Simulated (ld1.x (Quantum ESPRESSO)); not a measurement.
# LDA (PZ) PAW dataset for Cr, scalar-relativistic all-electron reference.

| Quantity | Value |
| --- | --- |
| Element | chromium |
| Generator | ld1.x (Quantum ESPRESSO) 7.5 |
| Type | PAW |
| Functional | LDA (PZ) |
| Relativity | scalar-relativistic |
| Frozen core | [Ne] |
| Valence charge | 14 |
| Reference configuration | 3s2 3p6 3d5.5 4s0.5 4p0 |
| Partial waves | 3s (bound): rcut 1.20, rcutus 1.35 bohr; 4s (bound): rcut 1.20, rcutus 1.35 bohr; 3p (bound): rcut 1.65, rcutus 1.85 bohr; 4p (bound, empty): rcut 1.65, rcutus 1.85 bohr; 3d (bound): rcut 1.15, rcutus 1.55 bohr; 3d channel at 0.4 Ry: rcut 1.15, rcutus 1.55 bohr |
| Local potential | all-electron potential smoothed inside 1.05 bohr (lloc = -2) |
| Core correction | Bessel-smoothed model core inside 1.00 bohr |
| Augmentation charge | PSQ, inside the norm-conserving radii |

All-electron outer shells of the reference configuration (LDA (PZ), scalar-relativistic, ld1.x):

```tsv
shell	level (eV)	outermost node (bohr)	outermost maximum (bohr)
2s	-664.02	0.09	0.24
2p	-558.88	–	0.20
3s	-72.22	0.36	0.78
3p	-44.06	0.33	0.80
4s	-3.91	1.13	2.78
3d	-2.14	–	0.85
4p	-0.96	1.26	4.04
```

Results:

```
Configuration tests                       : 2 of 9 tests not solved or not reliable; not counted: 3s2 3p6 3d2 4s0 4p0 (solver errors, printed error -1139 eV); 3s2 3p6 3d5.5 4s0.5 4p0 (spin-polarised) (all-electron atom not converged, printed error +1.6 eV)
Lowest eigenvalue of the overlap operator : -24.57 (p channel); it is negative, so in a basis up to 400 Ry S is not positive definite and the file is unfit for use
Density cutoff estimated by the generator : 301 Ry
```

The ghost test of this file was not conclusive. Its overlap operator is not positive definite in a basis up to 400 Ry (lowest eigenvalue s -0.05, p -24.57), so the file is unfit for use: the generalised eigenproblem breaks down once the basis is large enough, and its test numbers describe a broken file.

Generation and tests took about 2.8 s on one core of a shared server CPU.
